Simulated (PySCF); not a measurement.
# Broadened absorption spectrum of C3H3FN2OS

C3H3FN2OS.
SMILES: `CSc1nnc(F)o1`

Computed, not measured: TDDFT B3LYP/def2-SVPD, vertical, gas phase, core orbitals frozen in the response (PySCF). The structure is a single GFN2-xTB conformer in the gas phase; no vibrational or solvent corrections. Torsions of this conformer, `[CH3:1][S:2][c:3]1[n:4][n:5][c:6]([F:7])[o:8]1`: C1–S2–C3–N4 0°.

Computed states:

```json
{"state": "S1", "E (eV)": "5.32", "f": "0.0002"}
{"state": "S2", "E (eV)": "5.53", "f": "0.260"}
{"state": "S3", "E (eV)": "5.87", "f": "0.0019"}
{"state": "S4", "E (eV)": "5.95", "f": "0.013"}
{"state": "S5", "E (eV)": "6.63", "f": "0.0051"}
{"state": "S6", "E (eV)": "6.65", "f": "0.055"}
{"state": "S7", "E (eV)": "6.85", "f": "0.015"}
{"state": "S8", "E (eV)": "6.89", "f": "0.0014"}
```

Each state is given a Gaussian of 0.25 eV full width at half maximum, with ε(max) = 2.175×10⁸ f / Δν̃ (Δν̃ the width in cm⁻¹). The width is an assumption, not a result. The curve ends short of the highest state used, and states not computed would add to its high-energy end.

(1) Give the broadened spectrum and its maxima.

(2) Does any computed singlet lie in the visible range?

(3) On this curve, what absorbance would a 10⁻⁴ mol/L sample give at 222 nm over a 1 cm path?

(4) Coming from long wavelengths, where does ε first pass 100 L mol⁻¹ cm⁻¹?

## Answers

(1) 
(E (eV), ε (L mol⁻¹ cm⁻¹)): (4.95, 0), (4.99, 0), (5.04, 1), (5.08, 5), (5.13, 26), (5.18, 123), (5.22, 382), (5.27, 1333), (5.32, 3787), (5.36, 7479), (5.41, 14374), (5.45, 20681), (5.50, 26705), (5.55, 27632), (5.59, 24214), (5.64, 16841), (5.69, 9465), (5.73, 5238), (5.78, 2404), (5.82, 1584), (5.87, 1460), (5.92, 1582), (5.96, 1558), (6.01, 1286), (6.06, 860), (6.10, 534), (6.15, 242), (6.19, 111), (6.24, 38), (6.29, 31)

Maxima: 224 nm (5.53 eV), ε about 28000, made up of S2 (100%); 209 nm (5.93 eV), ε about 1600, made up of S3 (11%) and S4 (88%) (ε in L mol⁻¹ cm⁻¹; maxima over ε = 5, shares over 10%). At its high-energy end, 6.29 eV, the curve is still rising (ε about 31, from S4 and S6).

(2) No computed singlet lies in the visible range (380 to 750 nm); the lowest, at 233 nm, stands 2.06 eV above its violet end (3.26 eV).

(3) 222 nm is 5.585 eV, where ε is about 25000 L mol⁻¹ cm⁻¹, so A = ε c l ≈ 2.5 (Beer–Lambert, with the gas-phase spectrum and the assumed width).

(4) At about 240 nm (5.17 eV), 0.15 eV below S1.

The TDDFT B3LYP/def2-SVPD run behind this (11 atoms in its input) took 38 s (wall time) on one thread of Arm Neoverse V1, with a peak memory of 0.85 GiB. The host was shared with other jobs, which can slow a run.
